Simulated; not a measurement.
Reactions of C2H7MgN, SMILES `C[CH2][Mg][NH2]`.

Gas-phase electronic energies from the program, PBE0-D4/def2-TZVP geometries. CCSD(T)/CBS is the MP2 limit (def2-TZVPP, def2-QZVPP) plus CCSD(T) − MP2 in def2-TZVPP, frozen cores. This one scheme is used for every species. For Mg, Se outer-core shells are correlated without core-valence functions, which leaves a few kJ/mol of doubt a bond. Scalar relativity is left out up to krypton. One conformer a species, not always the lowest.

(1) Order these by ΔE at CCSD(T)/CBS, lowest first. (Best estimate.)
A. `C[CH2][Mg][NH2]` + HCl → `C[CH2][Mg][Cl]` + NH₃
B. `C[CH2][Mg][NH2]` + H–F → `[NH2][Mg][F]` + `CC`
C. `C[CH2][Mg][NH2]` + H₂Se → `C[SeH]` + `[CH3][Mg][NH2]`
D. `C[CH2][Mg][NH2]` + `[SiH3]S` → `[NH2][Mg][SH]` + `CC[SiH3]`
E. `C[CH2][Mg][NH2]` + H₂ → `C[CH2][MgH]` + NH₃
F. `C[CH2][Mg][NH2]` + `[SiH3]N[SiH3]` → `[NH2][Mg][N]([SiH3])[SiH3]` + `CC`
G. `C[CH2][Mg][NH2]` + H₂ → `[NH2][MgH]` + `CC`
H. `C[CH2][Mg][NH2]` + H–F → `C[CH2][Mg][F]` + NH₃

Largest T1 diagnostic: 0.011, for `[NH2][Mg][F]`.

Results:

(1) B (-209.3 kJ/mol), A (-150.4 kJ/mol), F (-134.3 kJ/mol), H (-125.8 kJ/mol), D (-102.7 kJ/mol), G (-49.3 kJ/mol), C (-18.0 kJ/mol), E (+44.2 kJ/mol).

Wall-clock times of runs on species here: PBE0-D4/def2-TZVP vibrational analysis (19 runs), 0.15 s to 4.4 min each. They ran on 2 to 4 threads of AMD EPYC 7R13 or Arm Neoverse V2 (where recorded), plus one NVIDIA H100 GPU for one of the runs. Some shared hosts and GPUs; development build.
